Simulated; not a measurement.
Reactions of AlFH5NSi (`[F][AlH][NH][SiH3]`).

Isolated molecules relaxed with PBE0-D4/def2-TZVP; ΔE leaves out vibrations. CBS: MP2 limit from def2 TZ/QZ plus the TZ coupled-cluster correction, frozen cores. This one scheme is used for every species. Functionals use def2-TZVPP. B3LYP here is the variant with VWN-RPA as its local correlation; programs differ in this. For Br outer-core shells are correlated without core-valence functions, which leaves a few kJ/mol of doubt a bond. Scalar relativity is left out up to krypton. Each species was taken in one conformer, which may not be the lowest. Close contacts that the SMILES don't draw, and that count in the energies: Al···F 1.96 Å in `[F][AlH][SiH2][SiH2][AlH2]`.

| reaction | PBE0-D4 (kJ/mol) | B3LYP-D4 (kJ/mol) | CCSD(T)/CBS(def2) (kJ/mol) |
| --- | --- | --- | --- |
| `[F][AlH][NH][SiH3]` + `[AlH2][SiH2][SiH3]` → `[F][AlH][SiH2][SiH2][AlH2]` + `N[SiH3]` | 25 | 43 | 40 |
| `[F][AlH][NH][SiH3]` + `CN[SiH3]` → `C[N]([SiH3])[AlH][F]` + `N[SiH3]` | 8 | 8 | 8 |
| `[F][AlH][NH][SiH3]` + `CC(C)N` → `CC(C)[NH][AlH][F]` + `N[SiH3]` | 12 | 10 | 13 |
| `[F][AlH][NH][SiH3]` + PH₃ → `[F][AlH][PH2]` + `N[SiH3]` | 51 | 62 | 61 |
| `[F][AlH][NH][SiH3]` + HBr → `[F][AlH][Br]` + `N[SiH3]` | -59 | -53 | -55 |

Largest T1 diagnostic: 0.014, for `[F][AlH][SiH2][SiH2][AlH2]`.

Wall times of runs on species here: PBE0-D4/def2-TZVP vibrational analysis (10 runs), 3.5 s to 3.9 min each. They ran on 2 to 4 threads of various AMD EPYC, Arm Neoverse and Intel Xeon processors (where recorded). Some shared hosts; development build.
